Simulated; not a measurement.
Reaction (ligand exchange at the Hf–C bond): `C[O][Hf]1234([CH3])([N](C)C)[C@H]5[C@@H]1[C@@H]2[C@@H]3[C@H]54` + HCl → `C[O][Hf]1234([Cl])([N](C)C)[C@H]5[C@@H]1[C@@H]2[C@@H]3[C@H]54` + CH₄

Calculated with an electronic-structure code (gas phase, PBE0-D4/def2-TZVP geometries, no zero-point term in ΔE). CCSD(T)/CBS adds triple-zeta CCSD(T) − MP2 to the extrapolated MP2 energy (def2 sets, frozen cores). This one scheme is used for every species. Functionals use def2-TZVPP. B3LYP here is the variant with VWN-RPA as its local correlation; programs differ in this. HSE06 is defined as in plane-wave codes. Elements past krypton have def2 core potentials. For Hf outer-core shells are correlated without core-valence functions, which leaves a few kJ/mol of doubt a bond. One conformer a species, not always the lowest.

```csv
level,ΔE (kJ/mol),difference from CCSD(T)/CBS
LDA (SPW92),-209.5,6.7
PBE-D4,-216.2,0.0
revPBE-D4,-216.8,-0.6
BLYP-D4,-221.2,-5.0
r2SCAN-D4,-224.8,-8.6
B97M-V,-227.5,-11.3
B3LYP-D4,-224.4,-8.2
r2SCANh-D4,-225.2,-9.0
r2SCAN0-D4,-225.8,-9.6
HSE06-D4,-220.7,-4.5
BHLYP-D4,-230.9,-14.7
CAM-B3LYP-D4,-223.3,-7.1
ωB97X-V,-221.3,-5.1
ωB97M-V,-218.1,-1.9
B2PLYP,-224.4,-8.2
PBE-QIDH,-223.4,-7.2
PBE,-216.2,0.0
revPBE,-218.0,-1.8
BLYP,-221.1,-4.9
r2SCAN,-225.2,-9.0
PBE0,-220.4,-4.2
B3LYP,-224.0,-7.8
r2SCANh,-225.5,-9.3
HSE06,-220.6,-4.4
BHLYP,-229.9,-13.7
CAM-B3LYP,-223.0,-6.8
LC-ωPBE,-219.4,-3.2
RPA@PBE/def2-TZVPP,-208.9,7.3
CCSD/def2-SVP,-232.0,-15.8
CCSD(T)/def2-SVP,-231.4,-15.2
HF/def2-TZVPP,-240.7,-24.5
MP2/def2-TZVPP,-220.6,-4.4
SCS-MP2/def2-TZVPP,-220.9,-4.7
CCSD(T)/def2-TZVPP,-214.8,1.4
HF/def2-QZVPP,-239.7,-23.5
MP2/def2-QZVPP,-221.1,-4.9
SCS-MP2/def2-QZVPP,-221.6,-5.4
HF/CBS(def2),-239.6,-23.4
MP2/CBS(def2),-222.0,-5.8
CCSD/CBS(def2),-217.1,-0.9
CCSD(T)/CBS,-216.2,0
```

Largest T1 diagnostic among the species: 0.014.

Leaving LDA and LC-ωPBE aside and taking each functional with its dispersion term where it has one, the values spread over 14.7 kJ/mol, from BHLYP-D4 to PBE-D4. LDA lies +6.7 kJ/mol from PBE without D4. In def2-TZVPP, CCSD(T) changes the Hartree–Fock value by +25.9 kJ/mol (the triples alone add +0.9 kJ/mol) and MP2 changes it by +20.1 kJ/mol.

CCSD(T)/CBS has its own doubt, a few kJ/mol and more with outer-core shells, so smaller differences from it don't rank the levels.

Wall times of runs on species here (2 to 29 atoms): PBE0-D4/def2-TZVP vibrational analysis (2 runs), 1.5 to 1.7 s each on 2 threads; revPBE-D4/def2-TZVPP single point (4 runs), 0.2 to 7.5 s each on 2 to 11 threads, plus one NVIDIA H100 GPU for 2 of the runs; CCSD(T)/def2-SVP single point (4 runs), 0.1 to 11 s each on 2 to 11 threads, plus one NVIDIA H100 GPU for 2 of the runs; CCSD(T)/def2-TZVPP single point (4 runs), 0.25 s to 3.2 min each on 2 to 11 threads, plus one NVIDIA H100 GPU for 2 of the runs. The processor was AMD EPYC 7R13 (where recorded). Some hosts were shared, and the program was a development build.
